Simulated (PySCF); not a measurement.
A side-by-side comparison of computed properties.

First species: C8H8NP.
SMILES with atom numbers: `[CH3:1][C:2]#[C:3][PH:4][c:5]1[cH:6][cH:7][cH:8][n:9][cH:10]1` (hydrogens: H11, H12, H13 on C1; H14 on P4; H15 on C6; H16 on C7; H17 on C8; H18 on C10)

Geometry (GFN2-xTB, Å), atoms numbered from 1 in this order:
```
atom  x, y, z in Å
C1    -3.7491   -0.6948    0.4888
C2    -2.6533   -0.0495   -0.1966
C3    -1.7255    0.5150   -0.7192
P4    -0.4188    1.2399   -1.6522
C5     0.9786    0.6039   -0.6510
C6     1.1087   -0.7577   -0.3912
C7     2.2039   -1.2037    0.3277
C8     3.1409   -0.2695    0.7448
N9     3.0368    1.0231    0.4873
C10    1.9886    1.4458   -0.1904
H11   -4.5859   -0.0030    0.5816
H12   -4.0757   -1.5696   -0.0736
H13   -3.4381   -1.0075    1.4857
H14   -0.4663    2.4840   -1.0022
H15    0.3527   -1.4484   -0.7406
H16    2.3297   -2.2513    0.5563
H17    4.0166   -0.5642    1.3082
H18    1.9474    2.5135   -0.3749
```

Second species: C4H15PSi3.
SMILES: `C=CC[Si@@H](P)C([SiH3])[SiH3]`

Levels: PBE0/pcSseg-1 for dipole moment, HOMO energy, LUMO energy and HOMO–LUMO gap; GFN2-xTB for rotational constant A and rotational constant C. Geometries: GFN2-xTB. Each species is one conformer at its optimised geometry, gas phase, non-relativistic unless stated; the electronic structure was computed with PySCF and density fitting.

Dipoles, sizes and rotational constants follow the conformer. The torsions of the flexible species, by atom-mapped SMILES:
- `[CH3:1][C:2]#[C:3][PH:4][c:5]1[cH:6][cH:7][cH:8][n:9][cH:10]1`: C3–P4–C5–C6 54°
- `[CH2:1]=[CH:2][CH2:3][Si@@H:4]([PH2:5])[CH:6]([SiH3:7])[SiH3:8]`: C1–C2–C3–Si4 -110°, C2–C3–Si4–P5 -51°, C3–Si4–C6–Si7 56°, H–P5–Si4–C3 -55°, H–P5–Si4–C3 -148°

```
             property   column X   column Y
        dipole moment     0.75 D     3.04 D
          HOMO energy   -7.18 eV   -6.76 eV
          LUMO energy    0.04 eV   -0.91 eV
        HOMO–LUMO gap    7.22 eV    5.85 eV
rotational constant A  0.993 GHz  2.210 GHz
rotational constant C  0.510 GHz  0.541 GHz
```

Which column belongs to which species?

Column X is the second species and column Y the first. The first has 18 atoms and 78 electrons, the second 23 and 96.

How does each property change from the first species to the second?

dipole moment -2.29 D; HOMO energy -0.42 eV; LUMO energy +0.95 eV; HOMO–LUMO gap +1.37 eV; rotational constant A -1.217 GHz; rotational constant C -0.031 GHz.

On the first: In atomic units the dipole is 1.20 e·bohr (1 au = 2.5417 D). GFN2-xTB frequencies show an imaginary mode (25i cm⁻¹), so this geometry is no minimum at that level.

On the second: In atomic units the dipole is 0.29 e·bohr (1 au = 2.5417 D).

Timing: of two timed runs behind this (PBE0/pcSseg-1 NMR shielding; inputs of 18 to 23 atoms), the shorter took 35 s of wall time and the longer 2.7 min, on one thread of Arm Neoverse V2 or Intel Xeon at 2.5 GHz. The hosts were shared with other jobs, which can slow a run.
